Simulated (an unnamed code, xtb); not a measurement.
Breaking the C4–H7 bond in C2H6Se (SMILES CC[SeH]) (multiplicity 1 held, fragments rigid). Energies count from the point at 1.090 Å.
Geometry at that point (charge 0, multiplicity 1):
```xyz
9

Se    -0.5550    -0.2121     0.5536
H     -1.5261    -0.0592    -0.5427
C      1.0321    -0.2479    -0.6291
C      1.2488     1.0370    -1.4077
H      0.9338    -1.1110    -1.2841
H      1.8562    -0.4434     0.0569
H      1.3446     1.8920    -0.7383
H      0.4158     1.2333    -2.0844
H      2.1598     0.9663    -2.0093
```

```tsv
level	energy at R = 3.488 Å (eV)	cost
GFN2-xTB	5.718	-
R-HF/cc-pVDZ	8.230	-
U-HF/cc-pVDZ	3.874	-
R-MP2/cc-pVDZ	6.369	-
U-MP2/cc-pVDZ	4.812	-
U-SCS-MP2/cc-pVDZ	4.860	-
R-CCSD/cc-pVDZ	5.345	-
U-CCSD/cc-pVDZ	4.814	-
R-CCSD(T)/cc-pVDZ	4.309	-
U-CCSD(T)/cc-pVDZ	4.839	-
CASSCF(2,2)/cc-pVDZ	4.355	-
SC-NEVPT2 on CASSCF(2,2)/cc-pVDZ	4.762	×1
FIC-MRCISD on CASSCF(2,2)/cc-pVDZ	4.734	-
FIC-MRCISD+Q on CASSCF(2,2)/cc-pVDZ	4.797	×1
```

The rows run from 3.874 (U-HF/cc-pVDZ) to 8.230 eV (R-HF/cc-pVDZ). In cc-pVDZ the value moves U-HF 3.874, U-MP2 4.812, U-CCSD 4.814, U-CCSD(T) 4.839, a shift of 0.965 from U-HF to U-CCSD(T). At this distance restricted coupled cluster fails, because one closed-shell determinant cannot describe the broken bond: R-CCSD (5.345 eV) ends too high and the perturbative triples pull R-CCSD(T) (4.309 eV) too low, against 4.839 eV from U-CCSD(T) and 4.797 eV from FIC-MRCISD+Q, so neither restricted value is the bond's true energy.

R- and RO- levels are restricted; in cc, def2 and unpolarised 6-31G sets they are followed outwards from rest. Unrestricted levels (U-) break spin symmetry where that is lower. Active spaces are followed from a long bond inwards. Curves can end on different states.

Cores are frozen in the correlated methods. Filled d and f shells under p-block atoms count as core.

Doubts at one or more of the structures used: a restricted determinant that unrestricted orbitals would lower (R-HF/cc-pVDZ, R-MP2/cc-pVDZ, R-CCSD/cc-pVDZ, R-CCSD(T)/cc-pVDZ); a spin-contaminated determinant (U-HF/cc-pVDZ, U-MP2/cc-pVDZ, U-SCS-MP2/cc-pVDZ, U-CCSD/cc-pVDZ, U-CCSD(T)/cc-pVDZ); other coupled-cluster roots lie near (R-CCSD/cc-pVDZ, R-CCSD(T)/cc-pVDZ); T1 above 0.05 (R-CCSD/cc-pVDZ, R-CCSD(T)/cc-pVDZ).

The values were computed with the unnamed code (Gaussian orbitals); xtb for the GFN methods.  The GFN methods have no spin term and hold the electronic entropy of 300 K.

Costs are rough ratios of core time to FIC-NEVPT4(SD) on CASSCF(2,2)/cc-pVDZ (about 7 s over the structures, on one shared machine); a dash marks a level with no comparable run of its own.

The unnamed code is a program for electronic structure.
